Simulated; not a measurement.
Reactions of GeH4O2Si (`[OH][Ge][O][SiH3]`).

Calculated with an electronic-structure code (gas phase, PBE0-D4/def2-TZVP geometries, no zero-point term in ΔE). CCSD(T)/CBS adds triple-zeta CCSD(T) − MP2 to the extrapolated MP2 energy (def2 sets, frozen cores). This one scheme is used for every species. Functionals use def2-TZVPP. def2 core potentials past Kr. For Ge, Sn outer-core shells are correlated without core-valence functions, which leaves a few kJ/mol of doubt a bond. Scalar relativity is left out up to krypton. One conformer a species, not always the lowest.

```csv
reaction,CCSD(T)/CBS(def2) (eV)
`[OH][Ge][O][SiH3]` + `NC(O)(F)F` → `OC(F)(F)N[SiH3]` + `[OH][Ge][OH]`,0.62
`[OH][Ge][O][SiH3]` + `C[N](C)[Sn][F]` → `C[N](C)[Ge][OH]` + `[F][Sn][O][SiH3]`,?
`[OH][Ge][O][SiH3]` + `[OH][GeH2][SH]` → `[OH][Ge][SH]` + `[OH][GeH2][O][SiH3]`,0.08
`[OH][Ge][O][SiH3]` + `C=C(O)F` → `C=C(F)O[SiH3]` + `[OH][Ge][OH]`,?
`[OH][Ge][O][SiH3]` + H–F → `[F][Ge][O][SiH3]` + H₂O,-0.31
`[OH][Ge][O][SiH3]` + `CC(=N)S` → `[SiH3][O][GeH]` + `N=C(S)CO`,2.19
```

Problem. Fill in the missing values. (Estimate.)

Solution. The calculation gave: `[OH][Ge][O][SiH3]` + `C[N](C)[Sn][F]` → `C[N](C)[Ge][OH]` + `[F][Sn][O][SiH3]`: 0.00 eV; `[OH][Ge][O][SiH3]` + `C=C(O)F` → `C=C(F)O[SiH3]` + `[OH][Ge][OH]`: +0.23 eV.

Largest T1 diagnostic: 0.017, for `C[N](C)[Sn][F]`.

Wall-clock times of runs on species here (2 to 12 atoms): PBE0-D4/def2-TZVPP single point (18 runs), 0.15 to 6.5 s each on 2 to 4 threads; CCSD(T)/def2-TZVPP single point (18 runs), 0.25 s to 6.3 min each on 2 to 4 threads, plus one NVIDIA H100 GPU for one of the runs. They ran on various AMD EPYC, Arm Neoverse and Intel Xeon processors (where recorded). Some hosts and some GPUs were shared with other jobs. The program was a development build.
